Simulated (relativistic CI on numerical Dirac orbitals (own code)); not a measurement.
Electric-dipole lines of Hs⁺

Calculated at this level of theory: Dirac-Coulomb-Breit CI, separate exchange-only KLI orbitals for each configuration, a model potential for QED, valence Slater integrals scaled by 0.85, P86 correlation energy added to each configuration (own radial code, finite nucleus).

Configuration list (outside the closed core [Rn] 5f14): 6d5 7s2, 6d6 7s, 6d7, 6d5 7s 7p, 6d6 7p, 6d4 7s2 7p, 6d5 7s 7d, 6d4 7s2 6f, 6d6 7d, 6d5 7s 8s, 6d6 6f, 6d4 7s2 8s, 6d4 7s2 8p, 6d6 8s, 6d4 7s2 7d, 6d4 7s2 9s, 6d5 7s 8p, 6d4 7s2 8d, 6d4 7s2 9p, 6d5 7s 6f, 6d4 7s2 7f, 6d4 7s2 10s, 6d4 7s2 10p, 6d5 7s 9p, 6d4 7s2 8f, 6d4 7s2 9f, 6d3 7s2 7p 8s. Double excitations out of closed p, d and f shells are left out; levels of such configurations are missing from the list, as are those of other unlisted configurations, and high levels can miss mixing partners.

| λ vac (nm) | Lower | Upper | A (s⁻¹) | gf | Branching (%) |
| --- | --- | --- | --- | --- | --- |
| 114.49 | 6d5 7s2 6S_5/2 [1] | 6d5 7s 7p 4D°_7/2 [356] | 4.37e+08 | 6.87e-01 | 32.6 |
| 120.14 | 6d5 7s2 6S_5/2 [1] | 6d5 7s 7p 4D°_7/2 [306] | 3.59e+08 | 6.22e-01 | 34.0 |
| 130.49 | 6d5 7s2 6S_5/2 [2] | 6d5 7s 7p 4F°_5/2 [351] | 5.10e+08 | 7.80e-01 | 41.1 |
| 133.27 | 6d5 7s2 6S_5/2 [2] | 6d5 7s 7p 4P°_5/2 [328] | 4.56e+08 | 7.28e-01 | 41.9 |
| 133.88 | 6d5 7s2 4P_3/2 [4] | 6d5 7s 7p 4P°_3/2 [363] | 7.62e+08 | 8.19e-01 | 53.7 |
| 135.27 | 6d5 7s2 6S_5/2 [2] | 6d5 7s 7p 4H°_7/2 [319] | 4.23e+08 | 9.28e-01 | 38.5 |
| 136.02 | 6d5 7s2 4P_3/2 [4] | 6d5 7s 7p 4F°_5/2 [353] | 5.05e+08 | 8.40e-01 | 42.6 |
| 136.26 | 6d5 7s2 6S_5/2 [1] | 6d5 7s 7p 4H°_7/2 [224] | 4.37e+08 | 9.72e-01 | 62.3 |
| 136.98 | 6d5 7s2 6S_5/2 [1] | 6d5 7s 7p 6P°_3/2 [222] | 9.54e+08 | 1.07e+00 | 62.0 |
| 139.23 | 6d5 7s2 4G_11/2 [11] | 6d4 7s2 7p 4H°_13/2 [394] | 5.66e+08 | 2.30e+00 | 57.2 |
| 139.37 | 6d5 7s2 6S_5/2 [1] | 6d5 7s 7p 4F°_7/2 [208] | 5.32e+08 | 1.24e+00 | 73.9 |
| 139.73 | 6d5 7s2 4G_9/2 [12] | 6d6 7p 4I°_11/2 [400] | 6.49e+08 | 2.28e+00 | 45.7 |
| 139.77 | 6d5 7s2 6S_5/2 [2] | 6d5 7s 7p 4D°_3/2 [293] | 7.65e+08 | 8.96e-01 | 59.2 |
| 140.31 | 6d5 7s2 6S_5/2 [1] | 6d5 7s 7p 6F°_5/2 [206] | 9.52e+08 | 1.69e+00 | 82.8 |
| 141.13 | 6d5 7s2 6S_5/2 [1] | 6d4 7s2 7p 2P°_3/2 [202] | 6.00e+08 | 7.16e-01 | 81.8 |
| 143.99 | 6d6 7s 6D_7/2 [8] | 6d5 7s 7p 4F°_9/2 [337] | 5.48e+08 | 1.70e+00 | 53.9 |
| 144.51 | 6d5 7s2 6S_5/2 [2] | 6d5 7s 7p 4D°_3/2 [271] | 5.85e+08 | 7.33e-01 | 55.6 |
| 144.64 | 6d5 7s2 4G_9/2 [12] | 6d4 7s2 7p 2H°_9/2 [374] | 5.15e+08 | 1.62e+00 | 48.7 |
| 145.34 | 6d5 7s2 6S_5/2 [1] | 6d5 7s 7p 6P°_3/2 [191] | 1.03e+09 | 1.31e+00 | 86.8 |
| 146.13 | 6d5 7s2 4G_11/2 [11] | 6d5 7s 7p 6G°_13/2 [357] | 3.09e+08 | 1.39e+00 | 72.2 |
| 147.04 | 6d6 7s 6D_9/2 [3] | 6d5 7s 7p 4H°_11/2 [261] | 3.99e+08 | 1.55e+00 | 82.2 |
| 148.68 | 6d5 7s2 6S_5/2 [2] | 6d5 7s 7p 6P°_5/2 [255] | 4.27e+08 | 8.48e-01 | 52.1 |
| 149.27 | 6d5 7s2 6S_5/2 [1] | 6d4 7s2 7p 2D°_5/2 [179] | 6.06e+08 | 1.21e+00 | 84.4 |
| 151.16 | 6d6 7s 6D_9/2 [3] | 6d5 7s 7p 4F°_9/2 [249] | 4.16e+08 | 1.43e+00 | 81.4 |
| 151.17 | 6d5 7s2 4G_11/2 [11] | 6d5 7s 7p 4H°_13/2 [329] | 3.04e+08 | 1.46e+00 | 66.0 |
| 151.18 | 6d6 7s 6D_9/2 [3] | 6d5 7s 7p 4K°_11/2 [248] | 1.95e+08 | 8.02e-01 | 77.0 |
| 153.62 | 6d6 7s 6D_9/2 [3] | 6d6 7p 4F°_9/2 [242] | 2.39e+08 | 8.46e-01 | 60.5 |
| 160.90 | 6d6 7s 6D_9/2 [3] | 6d6 7p 6P°_7/2 [218] | 5.54e+08 | 1.72e+00 | 61.3 |
| 167.88 | 6d6 7s 6D_9/2 [3] | 6d5 7s 7p 6D°_9/2 [199] | 2.84e+08 | 1.20e+00 | 76.8 |
| 179.25 | 6d6 7s 6D_9/2 [3] | 6d5 7s 7p 6P°_7/2 [171] | 4.47e+08 | 1.72e+00 | 64.4 |

Terms are leading LS components. Brackets give the number of a level in order of energy, since labels repeat. The list gives strong lines, with weight on those to low levels, without lines whose two gauges differ by over a factor of 2.5, among the lowest 400 of 6899 levels, so that lines to higher ones, which can be the strongest, are missing, and without lines across small gaps between configurations, and without 45 lines that miss the measured interval by over 3.5 %, start from a term whose rates miss tabulated ones by over 60 %, have gauges far apart or, lacking measured levels, span too small a gap for the errors found; lines with a level outside our table were not tested and can miss by more. Levels whose partners in the same complex of configurations lie outside the list can be far off, and so can their lines. Rates are taken at the computed energies, electric ones in the length gauge.

Correlation outside the listed configurations is missing or only estimated: errors of thousands of cm⁻¹ between configurations and terms are usual at this charge. Rates and lifetimes follow the computed energies and can be off by large factors. The fine structure of a lone outer electron comes out too small, for d and f at times inverted, and misplaced configurations move strength between like terms.

LS names give the leading component of a level, which can be under half, so a name can repeat, a term be missing and a line seem to break the LS rules.

The calculation behind this took 8.8 s (wall time) on one thread of Arm Neoverse V2. The host was shared with other jobs, which can slow a run.
